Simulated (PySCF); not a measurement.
Work out the structure from these simulated measurements.

Formula: C4H9FO2S.

- Rotational structure: rotational constants A, B, C: 2.342, 1.549, 1.500 GHz [GFN2-xTB]
- 13C NMR: chemical shifts (computed TMS as zero) by class: 115.0 (1 C), 40.0 (1 C), 21.4 (2 C) ppm [GIAO PBE0/pcSseg-1]
- Dipole: 3.67 D [B3LYP/def2-SVPD]
- Triplet: lowest triplet excitation (Tamm–Dancoff): 6.76 eV [TDA B3LYP/def2-SVPD]
- UV, first state: lowest singlet excitation: 7.34 eV (169 nm, f = 0.050) [TDDFT B3LYP/def2-SVPD]
- UV, strongest line: among the 8 lowest singlet transitions: S2 at 7.42 eV (167 nm, f = 0.082) [TDDFT B3LYP/def2-SVPD]

The electronic properties come from PySCF, for the isolated species, density fitting. Levels stand in brackets. Isolated species at its GFN2-xTB geometry (one conformer only). NMR values are class means; diastereotopic atoms form classes of their own.

Question: What is the compound? Reason from the data.

Answer: Numbering: `[CH3:1][C:2]([CH3:3])([F:4])[S:5]([CH3:6])(=[O:7])=[O:8]`. 4 carbons fall into 3 classes; from least to most shielded: sp3 C–F carbon [C2] (115.0 ppm), S-methyl carbon [C6] (40.0 ppm), methyl carbon [C1/C3] (21.4 ppm, 2 C, up to 4.6 ppm apart in this geometry). The optimised geometry has point group C1 and is an asymmetric top. Structure: `CS(=O)(=O)C(F)(C)C`. Computed isomers that give other values at the same levels: `CCS(=O)(=O)[C@@H](C)F` (13C chemical shifts (computed TMS as zero) by class: 110.2 (1 C), 51.9 (1 C), 14.1 (1 C), 4.6 (1 C) ppm); `C[C@H](F)CS(C)(=O)=O` (13C chemical shifts (computed TMS as zero) by class: 90.4 (1 C), 68.4 (1 C), 48.9 (1 C), 22.5 (1 C) ppm). The assignments are read from this structure; whether some other isomer fits the data as well wasn't checked.

Conformer computed: `[CH3:1][C:2]([CH3:3])([F:4])[S:5]([CH3:6])(=[O:7])=[O:8]`: C1–C2–S5–C6 161°.

Wall-clock times with 17 atoms in the input: PBE0/pcSseg-1 NMR shielding (3 runs), 27 to 28 s each; TDDFT B3LYP/def2-SVPD, 56 s. They ran on one thread of Arm Neoverse V2 (where recorded). Each time covers all that its run computed. Some hosts were shared with other jobs.
